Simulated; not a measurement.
O3+, configuration [He] 2s2 2p1.

Calculated with a radial shooting solver on a logarithmic mesh with Libxc functionals: Dirac Kohn-Sham, LDA (Slater exchange, Perdew-Wang correlation), spin-unpolarised, spherical densities, finite nucleus; open shells fill j = l - 1/2 first; Fermi nuclear charge, rms radius 2.6991 fm.

Energy parts (eV):
total: -1923.738
kinetic: 1920.127
electron-nucleus: -4264.845
Hartree: 588.291
exchange-correlation: -167.312

Orbitals (lengths in bohr, moments of r in powers of bohr; <r^-3> diverges for s and p1/2; r(90%) holds 90 % of the orbital's charge):
| orbital | occ. | eigenvalue (eV) | r(90%) | <1/r> | <r^-3> | <r^2> | small-component weight |
|---|---|---|---|---|---|---|---|
| 1s1/2 | 2 | -582.8407 | 0.358 | 7.604 | - | 0.05409 | 7.68e-04 |
| 2s1/2 | 2 | -79.1010 | 1.52 | 1.488 | - | 1.135 | 1.17e-04 |
| 2p1/2 | 1 | -65.0787 | 1.51 | 1.408 | - | 1.035 | 1.06e-04 |
| 2p3/2 | 0 | -65.0156 | 1.51 | 1.406 | 8.495 | 1.037 | 1.06e-04 |
| 3s1/2 | 0 | -24.2007 | 3.90 | 0.5379 | - | 8.067 | 3.40e-05 |
| 3p1/2 | 0 | -20.7417 | 4.13 | 0.5031 | - | 8.879 | 3.05e-05 |
| 3p3/2 | 0 | -20.7294 | 4.14 | 0.5026 | 1.645 | 8.890 | 3.05e-05 |

The highest occupied level is 2p1/2 at -65.079 eV. For comparison, the ionisation energy in NIST's Atomic Spectra Database is 77.414 eV (measured). In exact Kohn-Sham theory the highest level is minus the ionisation energy, but local and semilocal functionals leave it too shallow, through self-interaction and a potential that decays too fast; potentials with the right tail come closer. Summed over all electrons, <r^2> = 3.414 bohr^2, which gives a Langevin (diamagnetic) susceptibility term of -2.7 x 10^-6 cm^3/mol. The density falls to 0.001 e/bohr^3 at r = 2.34 bohr. The electron density at the nucleus is 323.7 e/bohr^3.

Beside tabulated values, note that spin-unpolarised runs miss the spin-polarisation part of the exchange energy of open shells.

Time and hardware: the calculation behind this needed 0.05 s on one thread (processor not recorded).
